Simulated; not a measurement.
Values are calculated unless marked as measured or tabulated.
Cm51+, configuration [Kr] 4d9. Level of theory: Dirac Kohn-Sham, PBE, spin-unpolarised, spherical densities, point nucleus; open shells fill j = l - 1/2 first (a radial shooting solver on a logarithmic mesh with Libxc functionals).

Unscreened Slater integrals over Kohn-Sham orbitals (hartree). Large and small components are both included. Empty in this configuration: 5s1/2.

F0(4d5/2,4d5/2): 2.9848
F2(4d5/2,4d5/2): 1.5137
F4(4d5/2,4d5/2): 1.0311
F0(4d5/2,4d3/2): 3.0238
F2(4d5/2,4d3/2): 1.5284
G2(4d5/2,4d3/2): 1.5134
G4(4d5/2,4d3/2): 1.0315
F0(4d5/2,4p3/2): 2.9567
F2(4d5/2,4p3/2): 1.5019
G1(4d5/2,4p3/2): 1.8422
G3(4d5/2,4p3/2): 1.1863
F0(4d5/2,4p1/2): 3.1029
G3(4d5/2,4p1/2): 1.2412
F0(4d5/2,5s1/2): 2.1479
G2(4d5/2,5s1/2): 0.25928
F0(4d3/2,4d3/2): 3.0652
F2(4d3/2,4d3/2): 1.5472
F0(4d3/2,4p3/2): 2.9939
F2(4d3/2,4p3/2): 1.5118
G1(4d3/2,4p3/2): 1.8185
G3(4d3/2,4p3/2): 1.1762
F0(4d3/2,4p1/2): 3.1485
G1(4d3/2,4p1/2): 2.0127
F0(4d3/2,5s1/2): 2.1615
G2(4d3/2,5s1/2): 0.24825
F0(4p3/2,4p3/2): 2.9393
F2(4p3/2,4p3/2): 1.5173
F0(4p3/2,4p1/2): 3.0780
G2(4p3/2,4p1/2): 1.4812
F0(4p3/2,5s1/2): 2.1407
G1(4p3/2,5s1/2): 0.23589
F0(4p1/2,4p1/2): 3.2512
F0(4p1/2,5s1/2): 2.1911
G1(4p1/2,5s1/2): 0.22309
F0(5s1/2,5s1/2): 1.8237

Timing: the run behind this took 0.15 s of wall time on one thread of Arm Neoverse N1. The host was shared with other jobs.
